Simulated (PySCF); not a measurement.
# How methods differ on the excitation energy of Fr

Fr [Rn] 7s1 (2S) → Fr [Rn] 6d1 (2D), as a difference of total energies. Calculation: PySCF 2.14, in aug-cc-pVTZ-X2C; scalar relativity by spin-free X2C-1e. The calculations carry no spin-orbit coupling.

```csv
method,excitation energy (eV)
UHF,1.846
r2SCANh,1.735
revPBE,1.637
```
